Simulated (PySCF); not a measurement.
Intended: Cl2, charge -1, doublet, geometry from GFN2-xTB (a state made from the parent by changing its charge; the spin is typed, not shown lowest), PySCF with PBE0/6-31+G*, IEF-PCM(water).

Input for PySCF:
```python
from pyscf import gto, scf, dft, solvent

mol = gto.Mole()
mol.atom = '''
    Cl   -0.00000000   -0.00000000   -1.28417277
    Cl    0.00000000    0.00000000    1.28417277
'''
mol.basis = '6-31+g*'
mol.charge = -1
mol.spin = 1
mol.verbose = 4
mol.build()

mf = dft.UKS(mol)
mf.xc = 'pbe0'
mf = mf.PCM()
mf.with_solvent.method = 'IEF-PCM'
mf.with_solvent.eps = 'water'
mf.kernel()
```

It wrote (shortened):

```
DIIS = <class 'pyscf.scf.diis.CDIIS'>
diis_start_cycle = 1
diis_space = 8
diis_damp = 0
SCF conv_tol = 1e-09
SCF conv_tol_grad = None
SCF max_cycles = 50
direct_scf = True
direct_scf_tol = 1e-13
number electrons alpha = 18  beta = 17
XC library pyscf.dft.libxc version 7.1.2
    S. Lehtola, C. Steigemann, M. J. T. Oliveira, and M. A. L. Marques,  SoftwareX 7, 1–5 (2018)
XC functionals = pbe0
    C. Adamo and V. Barone,  J. Chem. Phys. 110, 6158 (1999)
    M. Ernzerhof and G. E. Scuseria,  J. Chem. Phys. 110, 5029 (1999)
radial grids:
    Treutler-Ahlrichs [JCP 102, 346 (1995); DOI:10.1063/1.469408] (M4) radial grids

becke partition: Becke, JCP 88, 2547 (1988); DOI:10.1063/1.454033
pruning grids: <function nwchem_prune>
grids dens level: 3
symmetrized grids: False
atomic radii adjust function: <function treutler_atomic_radii_adjust>
small_rho_cutoff = 0
******** <class 'pyscf.solvent.pcm.PCM'> (In testing) ********

WARN: PCM is an experimental feature. It is still in testing.
Features and APIs may be changed in the future.

lebedev_order = 29 (302 grids per sphere)
eps = water
frozen = False
Set gradient conv threshold to 3.16228e-05
tot grids = 37760
Traceback (most recent call last):
  File "input.py", line 19, in <module>
  File "<string>", line 2, in kernel
  File "site-packages/pyscf/scf/hf.py", line 2099, in scf
  File "site-packages/pyscf/scf/hf.py", line 132, in kernel
  File "site-packages/pyscf/solvent/_attach_solvent.py", line 88, in get_veff
  File "site-packages/pyscf/solvent/ddcosmo.py", line 764, in kernel
  File "site-packages/pyscf/solvent/pcm.py", line 470, in _get_vind
  File "site-packages/pyscf/solvent/pcm.py", line 433, in build
TypeError: unsupported operand type(s) for -: 'str' and 'float'
```

Task: Diagnose this run.

Result: Eps was given the solvent's name. The program stops before any SCF cycle: `TypeError: unsupported operand type(s) for -: 'str' and 'float'`. Mend: 78.3553.
```diff
 mf.with_solvent.method = 'IEF-PCM'
-mf.with_solvent.eps = 'water'
+mf.with_solvent.eps = 78.3553
 mf.kernel()
```
The mended run converges to -920.21483 Eh.
